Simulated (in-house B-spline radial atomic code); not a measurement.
## Binding energies in neutral actinium

NIST's tabulated ground configuration is [Rn] 6d1 7s2; each binding energy is the energy of the ion with one electron taken from that subshell, relaxed, less that of the parent. Computed with a radial B-spline atomic code at the basis-set limit: Dirac-Kohn-Sham PBE0, spherical fractional occupations, Fermi nucleus of rms radius 5.66974 fm. Energies include first-order Breit, QED and recoil terms.

Caution: exact exchange at fractional occupations of open shells leaves self-interaction of up to several eV.

```tsv
subshell	X-ray name	binding energy (eV)	-ε (eV)	relaxation (eV)
1s	K	107001	106946.9	-637.3
2s	L1	19796.9	19769.5	-114.6
2p1/2	L2	19113.3	19046.7	-151.7
2p3/2	L3	15877.6	15796.1	-131.0
3s	M1	4963.8	4949.7	-32.6
3p1/2	M2	4637.1	4619.2	-35.6
3p3/2	M3	3900	3874.9	-34.8
3d3/2	M4	3377.6	3341.8	-42.4
3d5/2	M5	3226.5	3188.5	-42.3
4s	N1	1251.3	1241.0	-14.7
4p1/2	N2	1103.7	1092.9	-14.7
4p3/2	N3	915.1	901.6	-15.3
4d3/2	N4	677	662.5	-15.3
4d5/2	N5	642.3	627.0	-15.6
4f5/2	N6	329.7	313.4	-16.0
4f7/2	N7	321.2	304.5	-16.2
5s	O1	276.6	269.8	-7.6
5p1/2	O2	220	213.4	-7.3
5p3/2	O3	177.9	170.5	-7.6
5d3/2	O4	93.98	87.21	-6.75
5d5/2	O5	87.92	80.96	-6.85
6s	P1	47.21	43.31	-4.03
6p1/2	P2	30.7	27.09	-3.68
6p3/2	P3	23.9	20.18	-3.73
7s	-	6.53	4.54	-2.00
6d	-	4.37	1.66	-2.68
```

Relaxation = -ε minus the binding energy without Breit, QED and recoil terms. With a density functional, K lines can miss by some tenths of a per cent, more in light atoms. For a density functional the relaxation so defined is negative, because -ε of a Kohn-Sham level is smaller than the binding energy.

Emission lines follow as differences of binding energies, with λ = 12398.42 eV·Å / E:

```
 line          holes  energy (eV)  wavelength (Å)
 K-L3     1s → 2p3/2      91123.4         0.13606
 K-L2     1s → 2p1/2      87887.7         0.14107
 K-M3     1s → 3p3/2     103101.0         0.12026
L3-M5  2p3/2 → 3d5/2      12651.1         0.98003
L2-M4  2p1/2 → 3d3/2      15735.7         0.78792
L1-M3     2s → 3p3/2      15896.9         0.77993
L3-M1     2p3/2 → 3s      10913.8           1.136
L2-N4  2p1/2 → 4d3/2      18436.3          0.6725
M5-N7  3d5/2 → 4f7/2       2905.3          4.2675
M4-N6  3d3/2 → 4f5/2       3047.9          4.0679
```

Question: What screening constant σ does Moseley's law, E = (3/4)·13.6057 eV·(Z - σ)², need for K-L3?

Answer: σ = -5.50.

Moseley's non-relativistic formula needs a falling, then negative, screening constant for heavy elements, because relativity binds the 1s electron more strongly than the formula allows.

Question: What does it cost to remove both a 2p1/2 and a 3p1/2 electron?

Answer: 23885 eV, which is 134.3 eV more than the two single binding energies together.

Question: What does it cost to remove both a 2p1/2 and a 6d electron?

Answer: 19126 eV, which is 8.012 eV more than the two single binding energies together.

Question: What does it cost to remove both a 5d5/2 and a 6p1/2 electron?

Answer: 129.98 eV, which is 11.37 eV more than the two single binding energies together.

Timing: 40 timed runs behind this took 1.2 to 2.7 s of wall time each (median 1.5 s), on one thread (processor not recorded).
